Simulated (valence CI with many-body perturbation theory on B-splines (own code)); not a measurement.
Forbidden lines of Hs5+

Calculated by valence CI with perturbative core correlation (CI+MBPT): three valence electrons over a frozen Dirac-Fock core [Rn] 5f14, a basis of 9 s, 9 p, 10 d, 8 f, 5 g, 3 h, 1 i functions for each j, with the one-electron correlation potential Σ1, the two-electron term Σ2, the three-electron term Σ3, Breit, model QED; selected CI, second order for the rest, scaled by the run's own slope (own B-spline code, finite nucleus).

No measured levels were compared; by estimate terms of the open shell hold to 2 to 4 % of their energy, and close levels can change places; different configurations can be misplaced against each other by 1,000 to 8,000 cm⁻¹. Core correlation moves these levels by up to 19000 cm⁻¹, and in measured spectra 5 to 20 % of such shifts remained as error; rates that hang on mixing are uncertain with them.

Lines 51 to 100 of 120 in falling wavelength, among levels below 24.538 eV, chosen from the decays that carry over 1 % of a level's rate. Wavelengths and rates use the calculated energies, so an error of 2000 cm⁻¹ moves a line at 403.2 nm by 8.1 % and its rate by three times that or more. Electric multipoles are in the length gauge, E1 and E2 with the static RPA response of the core. S is in atomic units (e²a₀⁴ for E2 and M2, e²a₀⁶ for E3), for M1 in squared Bohr magnetons. Weak lines are less certain than strong ones. Lines between different terms over intervals too small for the method are left out, as are lines whose strength nearly cancels.

Levels are named by their leading jj configuration (3d3/2^4 stands for four electrons in 3d with j = 3/2), which in mixed levels can hold well under half, so a name can repeat and another be missing. Letters in brackets count levels of one name in rising energy.

```tsv
λ vac (nm)	Upper	Lower	Type	A (s⁻¹)	S (a.u.)
403.2	(6d3/2^2 7s) J=1/2	(6d3/2^2 6d5/2) J=5/2 [b]	E2	2.61e+00	4.96e+00
392.7	(6d3/2^2 7s) J=3/2	(6d3/2^2 6d5/2) J=5/2 [a]	M1	3.02e+01	2.71e-01
392.1	(6d3/2 6d5/2^2) J=3/2 [a]	(6d3/2^2 6d5/2) J=3/2	M1	1.06e+02	9.44e-01
391.4	(6d3/2 6d5/2 7s) J=5/2 [a]	(6d3/2^2 7s) J=5/2	M1	7.78e+00	1.04e-01
380.6	(6d3/2 6d5/2 7s) J=3/2 [a]	(6d3/2 6d5/2^2) J=3/2 [a]	M1	9.52e+00	7.79e-02
374.7	(6d3/2 6d5/2 7s) J=7/2 [a]	(6d3/2^2 6d5/2) J=5/2 [b]	M1	1.04e+01	1.62e-01
361.5	(6d3/2 6d5/2^2) J=5/2 [a]	(6d3/2^2 6d5/2) J=7/2	M1	1.33e+01	1.39e-01
361.5	(6d3/2 6d5/2^2) J=5/2 [a]	(6d3/2^2 6d5/2) J=7/2	E2	1.81e+00	5.97e+00
343.2	(6d3/2^2 7s) J=5/2	(6d3/2^2 6d5/2) J=5/2 [a]	E2	2.13e+00	5.44e+00
342.3	(6d3/2 6d5/2 7s) J=5/2 [a]	(6d3/2^2 7s) J=3/2	M1	6.22e+01	5.55e-01
340.5	(6d3/2 6d5/2 7s) J=3/2 [a]	(6d3/2 6d5/2^2) J=1/2	M1	2.70e+00	1.58e-02
340.2	(6d3/2 6d5/2^2) J=7/2 [b]	(6d3/2^2 6d5/2) J=9/2	M1	3.03e+01	3.53e-01
340.2	(6d3/2 6d5/2^2) J=7/2 [b]	(6d3/2^2 6d5/2) J=9/2	E2	4.21e+00	1.37e+01
337.5	(6d3/2 6d5/2^2) J=5/2 [a]	(6d3/2^2 6d5/2) J=3/2	M1	8.83e+01	7.55e-01
331.2	(6d3/2 6d5/2^2) J=3/2 [a]	(6d3/2^2 6d5/2) J=5/2 [a]	M1	6.18e+01	3.33e-01
331.2	(6d3/2 6d5/2^2) J=3/2 [a]	(6d3/2^2 6d5/2) J=5/2 [a]	E2	7.53e+00	1.07e+01
328.4	(6d3/2 6d5/2^2) J=5/2 [b]	(6d3/2^2 6d5/2) J=9/2	E2	1.33e+00	2.72e+00
322.6	(6d3/2 6d5/2 7s) J=3/2 [a]	(6d3/2^2 7s) J=3/2	M1	1.58e+01	7.85e-02
320.7	(6d3/2 6d5/2^2) J=7/2 [b]	(6d3/2^2 6d5/2) J=7/2	M1	2.24e+01	2.19e-01
311.5	(6d3/2 6d5/2 7s) J=5/2 [a]	(6d3/2 6d5/2^2) J=7/2 [a]	E2	5.28e+00	8.31e+00
310.2	(6d3/2 6d5/2^2) J=5/2 [b]	(6d3/2^2 6d5/2) J=7/2	M1	3.99e+01	2.65e-01
310.2	(6d3/2 6d5/2^2) J=5/2 [b]	(6d3/2^2 6d5/2) J=7/2	E2	2.54e+00	3.90e+00
308.3	(6d3/2 6d5/2 7s) J=9/2	(6d3/2 6d5/2^2) J=9/2	M1	2.00e+01	2.18e-01
298.9	(6d3/2 6d5/2 7s) J=5/2 [a]	(6d3/2^2 6d5/2) J=5/2 [b]	M1	1.26e+01	7.46e-02
291.4	(6d3/2 6d5/2^2) J=5/2 [a]	(6d3/2^2 6d5/2) J=5/2 [a]	M1	1.34e+01	7.35e-02
283.8	(6d3/2 6d5/2 7s) J=3/2 [a]	(6d3/2^2 6d5/2) J=5/2 [b]	E2	1.18e+01	7.76e+00
274.8	(6d5/2^3) J=3/2	(6d3/2^2 6d5/2) J=1/2	M1	5.08e+00	1.56e-02
274.2	(6d3/2^2 6d5/2) J=5/2 [b]	(6d3/2^3) J=3/2	M1	1.07e+01	4.89e-02
274.2	(6d3/2^2 6d5/2) J=5/2 [b]	(6d3/2^3) J=3/2	E2	3.31e+00	2.75e+00
267.8	(6d5/2^3) J=3/2	(6d3/2^2 6d5/2) J=7/2	E2	4.84e+00	2.38e+00
264.3	(6d3/2 6d5/2^2) J=7/2 [b]	(6d3/2^2 6d5/2) J=5/2 [a]	M1	1.19e+01	6.52e-02
264.3	(6d3/2 6d5/2^2) J=7/2 [b]	(6d3/2^2 6d5/2) J=5/2 [a]	E2	2.42e+00	2.23e+00
260.3	(6d3/2^2 7s) J=1/2	(6d3/2^2 6d5/2) J=1/2	M1	2.05e+01	2.69e-02
257.1	(6d3/2 6d5/2^2) J=5/2 [b]	(6d3/2^2 6d5/2) J=5/2 [a]	E2	6.27e+00	3.78e+00
257.1	(6d3/2 6d5/2^2) J=5/2 [b]	(6d3/2^2 6d5/2) J=5/2 [a]	M1	6.12e+00	2.32e-02
254.5	(6d5/2^3) J=9/2	(6d3/2^2 6d5/2) J=7/2	M1	6.73e+00	4.11e-02
254.4	(6d5/2^3) J=3/2	(6d3/2^2 6d5/2) J=3/2	M1	2.89e+01	7.05e-02
253.3	(6d3/2 6d5/2 7s) J=7/2 [a]	(6d3/2^2 6d5/2) J=9/2	M1	2.52e+00	1.21e-02
253.3	(6d3/2 6d5/2 7s) J=7/2 [a]	(6d3/2^2 6d5/2) J=9/2	E2	2.20e+00	1.64e+00
245.6	(6d3/2^2 7s) J=3/2	(6d3/2^3) J=3/2	E2	1.50e+01	4.81e+00
242.4	(6d3/2 6d5/2 7s) J=7/2 [a]	(6d3/2^2 6d5/2) J=7/2	E2	1.83e+01	1.09e+01
231.4	(6d3/2 6d5/2 7s) J=7/2 [a]	(6d3/2^2 6d5/2) J=3/2	E2	9.53e+00	4.51e+00
227.3	(6d5/2^3) J=3/2	(6d3/2^2 6d5/2) J=5/2 [a]	M1	4.90e+01	8.54e-02
225.3	(6d3/2^2 7s) J=5/2	(6d3/2^3) J=3/2	E2	3.29e+01	1.02e+01
220.1	(6d3/2 6d5/2^2) J=3/2 [a]	(6d3/2^3) J=3/2	E2	1.24e+01	2.28e+00
220.1	(6d3/2 6d5/2^2) J=3/2 [a]	(6d3/2^3) J=3/2	M1	7.52e+00	1.19e-02
217.3	(6d3/2^2 7s) J=1/2	(6d3/2^2 6d5/2) J=5/2 [a]	E2	3.68e+01	3.18e+00
216.3	(6d3/2 6d5/2 7s) J=5/2 [a]	(6d3/2^2 6d5/2) J=9/2	E2	6.99e+01	1.77e+01
212.5	(6d3/2 6d5/2 7s) J=5/2 [a]	(6d3/2^2 6d5/2) J=1/2	E2	1.22e+01	2.82e+00
208.7	(6d3/2 6d5/2 7s) J=7/2 [a]	(6d3/2^2 6d5/2) J=5/2 [a]	E2	4.38e+01	1.24e+01
```

Timing: the run behind this took 4.3 min of wall time on one thread of Intel Xeon at 2.3 GHz. The host was shared with other jobs.
